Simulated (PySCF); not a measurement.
## Structure elucidation problem

Molecular formula: C4H6F3P. Simulated spectra:

¹H NMR (600 MHz, computed): δ 9.48 (m, 1H), 2.80 (m, 2H), 2.54 (m, 3H).

¹³C{¹H} NMR (computed): δ 217.3 (CH), 135.0 (C), 41.0 (CH2), 26.5 (CH3).

- GFN2-xTB geometry
- σ from GIAO-PBE0/pcSseg-1
- run in PySCF 2.14.0 with density-fitted response routines
- gas phase, one conformer, one averaged value for each set of equivalent atoms, non-relativistic

References, each an isolated molecule treated in the same way: TMS for ¹H (σref 31.72), ¹³C (σref 186.93).

What is the structure?

Results:


1. 4 carbon signals for 4 carbons: no two carbons are equivalent.
2. Carbon types of the structure: 1 × C, 1 × CH, 1 × CH2, 1 × CH3, which accounts for all hydrogens.
3. δC 217.3: carbon double-bonded to a heavier main-group atom.
4. δC 135.0: CF3 carbon; 3 electronegative neighbours deshield it.
5. δC 41.0: sp3 CH2 bonded to P.
6. δC 26.5: methyl carbon; a saturated carbon with 1 carbon neighbour and no heteroatom attached.
7. δH 9.48: hydrogen on a carbon double-bonded to a heavier main-group atom.
8. δH 2.80: hydrogen on an sp3 CH2 bonded to P.
9. δH 2.54: hydrogen on a methyl carbon.

The compound is SMILES C/C=P/CC(F)(F)F.

The data come from this structure; uniqueness wasn't tested.

Splittings by ¹⁹F and ³¹P in the carbon and heteronuclear signals aren't shown, as no couplings were computed. Shifts are as computed. Against solution values, carbons near 30 ppm lie about +3 ppm off and those near 130 ppm about +5 ppm. Of 1211 compounds with measured shifts, 218 miss one by over three times the rms of a fit or turn the order of signals round; such compounds aren't used in these exercises. No couplings were computed; multiplicities are counted from neighbouring protons, with m where these are inequivalent, close in shift, in a saturated or five-membered ring or joined by F or P, and br s for small geminal =CH2 splittings.

The PBE0/pcSseg-1 NMR shielding run behind this (14 atoms in its input) took 22 s (wall time) on one thread of Arm Neoverse V2, with a peak memory of 0.72 GiB. The host was shared, so the time is rough.
